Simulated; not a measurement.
Gas-phase electronic energies from the program, PBE0-D4/def2-TZVP geometries. CCSD(T)/CBS is the MP2 limit (def2-TZVPP, def2-QZVPP) plus CCSD(T) − MP2 in def2-TZVPP, frozen cores. Functionals use def2-TZVPP. Elements past krypton have def2 core potentials. For In outer-core shells are correlated without core-valence functions, which leaves a few kJ/mol of doubt a bond. One conformer a species, not always the lowest.

Reaction (redistribution): `C[S][In]([CH3])[F]` + `CB(C)[SiH3]` → `[CH3][In]([F])[SiH3]` + `CSB(C)C`

`C[S][In]([CH3])[F]`:

Cartesian coordinates in Å:
```
C 0.454 -1.719 1.392
S 1.875 -0.780 0.742
In 0.811 0.839 -0.614
C -1.209 1.304 -1.113
F 2.171 1.986 -1.437
H 0.869 -2.488 2.043
H -0.212 -1.092 1.983
H -0.107 -2.209 0.597
H -1.701 0.427 -1.532
H -1.207 2.112 -1.843
H -1.746 1.618 -0.218
```

`CB(C)[SiH3]`:

Z-matrix (Å, degrees):
```
C
B 1 1.561
H 1 1.092 2 115.9
H 1 1.103 2 104.3 3 115.7
H 1 1.094 2 114.1 3 -129.1
C 2 1.560 1 120.7 3 153.1
Si 2 2.032 1 118.6 3 -25.5
H 6 1.094 2 114.5 1 17.0
H 6 1.093 2 114.8 1 145.5
H 6 1.103 2 105.1 1 -99.5
H 7 1.491 2 114.5 1 -162.0
H 7 1.493 2 111.8 1 -38.9
H 7 1.495 2 108.5 1 78.3
```

`[CH3][In]([F])[SiH3]`:

Z-matrix (Å, degrees):
```
C
In 1 2.137
H 1 1.091 2 108.5
H 1 1.091 2 108.5 3 117.5
H 1 1.089 2 112.2 3 -121.2
F 2 1.977 1 108.0 3 -61.5
Si 2 2.561 1 143.9 3 118.4
H 7 1.487 2 109.4 1 119.9
H 7 1.487 2 109.4 1 -120.8
H 7 1.488 2 111.7 1 -0.4
```

`CSB(C)C`:

```xyz
14

C    -2.054    0.539    0.954
S    -1.015    1.181   -0.378
B     0.420    0.119   -0.432
C     0.617   -1.078    0.564
C     1.491    0.475   -1.522
H    -2.417   -0.460    0.718
H    -2.907    1.210    1.052
H    -1.510    0.518    1.897
H    -0.291   -1.665    0.723
H     0.899   -0.684    1.549
H     1.416   -1.754    0.250
H     1.274    1.367   -2.112
H     2.473    0.602   -1.052
H     1.602   -0.371   -2.211
```

(1) Is it downhill or uphill in electronic energy at CCSD(T)/CBS, and by how much? (An estimate is asked.)

(2) What do these levels give: CAM-B3LYP-D4, ωB97X-V, B2PLYP, BLYP, HF/def2-TZVPP, MP2/CBS(def2)? (Estimate.)

Largest T1 diagnostic among the species: 0.014.

## Answers

(1) The calculation gave: Downhill: ΔE = -16.5 kcal/mol.

(2) Computed: CAM-B3LYP-D4 -17.1, ωB97X-V -16.7, B2PLYP -17.0, BLYP -16.5, HF/def2-TZVPP -13.9, MP2/CBS(def2) -17.4 kcal/mol.

In def2-TZVPP, CCSD(T) changes the Hartree–Fock value by −3.2 kcal/mol (the triples alone add −0.3 kcal/mol) and MP2 changes it by −4.1 kcal/mol. Leaving LDA and LC-ωPBE aside and taking each functional with its dispersion term where it has one, the values, not all of them listed here, spread over 1.6 kcal/mol, from PBE-D4 to BHLYP-D4. LDA lies −2.5 kcal/mol from PBE without D4.

Wall-clock times of runs on species here (10 to 14 atoms): PBE-D4/def2-TZVPP single point (4 runs), 1.4 to 2.2 s each; PBE0-D4/def2-TZVPP single point (4 runs), 1.6 to 3.1 s each; CAM-B3LYP-D4/def2-TZVPP single point (4 runs), 1.9 to 3.3 s each; wB97X-V/def2-TZVPP single point (4 runs), 3.8 to 6.5 s each; PBE0-D4/def2-TZVP relaxation (4 runs), 18 to 84 s each; PBE0-D4/def2-TZVP vibrational analysis (4 runs), 67 s to 5.2 min each. They ran on 4 threads of Arm Neoverse V2 or Intel Xeon 6975P-C (where recorded). Some hosts were shared, and the program was a development build.
